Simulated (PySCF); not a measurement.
How a change of structure moves an absorption spectrum

Method: TDDFT B3LYP/def2-SVPD, vertical, gas phase, core orbitals frozen in the response in PySCF 2.14.0, density-fitted response routines. Geometries: GFN2-xTB; one conformer of each isolated species. Triplets are in the Tamm–Dancoff approximation. 'Strongest' means the level of largest summed f among the lowest 8 singlets; it needn't be the same kind of state in each.

Parent: `[SiH2]1O[SiH2][SiH]1C(F)=C`, with lowest singlet excitation energy 5.11 eV, oscillator strength of the strongest level 0.41, HOMO–LUMO gap 5.88 eV, mean static polarisability 111.8 au, lowest triplet energy 4.10 eV, energy of the strongest computed level 5.82 eV. Its spectrum: 5.11 eV (f 0.060); 5.39 eV (f 0.020); 5.67 eV (f 0.010); 5.82 eV (f 0.409); 5.90 eV (f 0.003).

**Question.** Give the shifts from the parent for: H on Si replaced by F (`C=C(F)[Si]1(F)[SiH2]O[SiH2]1`); H on Si replaced by CH3 (`C=C(F)[Si]1(C)[SiH2]O[SiH2]1`); H on Si replaced by OH (`C=C(F)[Si]1(O)[SiH2]O[SiH2]1`).

**Answer.** 

```
                 change                        SMILES  Δ S1 (eV)  Δ f (strongest)  Δ gap (eV)  Δ α (au)  Δ T1 (eV)  Δ strongest (eV)
  H on Si replaced by F  C=C(F)[Si]1(F)[SiH2]O[SiH2]1      -0.38            -0.20       -0.21      -2.8       0.00             -0.03
H on Si replaced by CH3  C=C(F)[Si]1(C)[SiH2]O[SiH2]1      -0.01            -0.07       -0.03     +11.9      +0.02             -0.08
 H on Si replaced by OH  C=C(F)[Si]1(O)[SiH2]O[SiH2]1      -0.44            -0.24       -0.26      +1.6      +0.04             -0.15
```

S1 falls most with H on Si replaced by OH (-0.44 eV); all changes lower it. S1 is simply the lowest singlet of each species and needn't be the same kind of state throughout.

Lowest levels of each derivative:
- `C=C(F)[Si]1(F)[SiH2]O[SiH2]1`: 4.72 eV (f 0.009); 5.21 eV (f 0.077); 5.50 eV (f 0.016)
- `C=C(F)[Si]1(C)[SiH2]O[SiH2]1`: 5.10 eV (f 0.082); 5.41 eV (f 0.000); 5.53 eV (f 0.002)
- `C=C(F)[Si]1(O)[SiH2]O[SiH2]1`: 4.67 eV (f 0.006); 5.04 eV (f 0.089); 5.47 eV (f 0.023)

Time and hardware: 4 timed runs behind this (TDDFT B3LYP/def2-SVPD; inputs of 14 to 17 atoms) took 49 s to 1.8 min of wall time each, on one thread of Arm Neoverse N1 or Arm Neoverse V1. The hosts were shared with other jobs, which can slow a run.
